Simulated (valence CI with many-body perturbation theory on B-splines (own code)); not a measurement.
Which ion has this spectrum?

A relativistic CI+MBPT calculation for an atom or ion with 32 electrons gives these levels (Ry):

```csv
J,Parity,E,g
0,even,0.00,
1,even,69.64,1.49
2,even,70.14,1.15
2,odd,85.10,1.49
1,odd,86.89,1.12
2,odd,91.30,0.75
1,odd,93.90,0.84
2,odd,105.18,1.28
3,odd,105.37,1.10
1,even,106.94,0.47
2,even,107.50,1.10
3,even,120.47,1.32
2,even,121.53,1.04
3,even,127.85,0.81
```

The energies are calculated, and their last digits are not significant.

Task: Which is it?
A. Nh81+
B. Cn80+
C. Fl82+
D. Mc83+

Result: B. Cn80+, ground level (4s^2 4p1/2^2) J=0.

Timing: the calculation behind this took 3.8 min of wall time on one thread of Arm Neoverse V1. The host was shared, so the time is rough.
